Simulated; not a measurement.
Ir II, 76 electrons, occupied as [Xe] 4f14 5d7 5f1 (not the ground configuration).

Calculated with a radial shooting solver on a logarithmic mesh with Libxc functionals: scalar-relativistic Kohn-Sham, PBE, spin-polarised, spherical densities, finite nucleus; open shells are filled with parallel spins first (spin-orbit coupling, left out, can overturn this in heavy ions); Fermi nuclear charge, rms radius 5.4032 fm.

Energy parts (Ry):
total: -35646.5806
kinetic: 39612.7137
electron-nucleus: -88362.7247
Hartree: 13794.7828
exchange-correlation: -691.3524

Orbitals (lengths in bohr, moments of r in powers of bohr; r(max) is where P^2 peaks):
| orbital | occ. | eigenvalue (Ry) | <r> | r(max) |
|---|---|---|---|---|
| 1s down | 1 | -5594.303 | 0.01744 | 0.01082 |
| 1s up | 1 | -5594.302 | 0.01744 | 0.01082 |
| 2s up | 1 | -979.5441 | 0.07362 | 0.06230 |
| 2s down | 1 | -979.5303 | 0.07362 | 0.06230 |
| 2p up | 3 | -851.3604 | 0.06624 | 0.05138 |
| 2p down | 3 | -851.3493 | 0.06624 | 0.05138 |
| 3s up | 1 | -229.8925 | 0.1905 | 0.1757 |
| 3s down | 1 | -229.8877 | 0.1905 | 0.1757 |
| 3p up | 3 | -192.3910 | 0.1913 | 0.1745 |
| 3p down | 3 | -192.3857 | 0.1913 | 0.1745 |
| 3d up | 5 | -151.0452 | 0.1733 | 0.1421 |
| 3d down | 5 | -151.0355 | 0.1733 | 0.1421 |
| 4s up | 1 | -49.84811 | 0.4234 | 0.3972 |
| 4s down | 1 | -49.83502 | 0.4234 | 0.3973 |
| 4p up | 3 | -37.54328 | 0.4505 | 0.4174 |
| 4p down | 3 | -37.53120 | 0.4505 | 0.4175 |
| 4d up | 5 | -22.41239 | 0.4784 | 0.4262 |
| 4d down | 5 | -22.39836 | 0.4783 | 0.4263 |
| 5s up | 1 | -8.26691 | 0.9803 | 0.8922 |
| 5s down | 1 | -8.16314 | 0.9762 | 0.8896 |
| 4f up | 7 | -5.59999 | 0.5361 | 0.3951 |
| 4f down | 7 | -5.57717 | 0.5343 | 0.3950 |
| 5p up | 3 | -5.10614 | 1.135 | 1.006 |
| 5p down | 3 | -4.97387 | 1.130 | 1.001 |
| 5d up | 5 | -1.58702 | 1.618 | 1.296 |
| 5d down | 2 | -1.43397 | 1.635 | 1.290 |
| 6s up | 0 | -1.35311 | 2.548 | 2.245 |
| 6s down | 0 | -1.25006 | 2.613 | 2.281 |
| 6p up | 0 | -0.80313 | 3.296 | 2.839 |
| 6p down | 0 | -0.73730 | 3.401 | 2.918 |
| 5f up | 1 | -0.19262 | 8.234 | 7.654 |

The highest occupied level is 5f up at -2.621 eV. The configuration is held as typed, so some empty levels lie below it. The spin density at the nucleus is -15.91 e/bohr^3 (1s -0.13, 2s -1.60, 3s 0.08, 4s 1.84, 5s -16.11). The density falls to 0.001 e/bohr^3 at r = 3.71 bohr. Summed over all electrons, <r^2> = 118.2 bohr^2, which gives a Langevin (diamagnetic) susceptibility term of -93.6 x 10^-6 cm^3/mol.

Cost: the run behind this needed 0.34 s of wall time on one thread (processor not recorded).
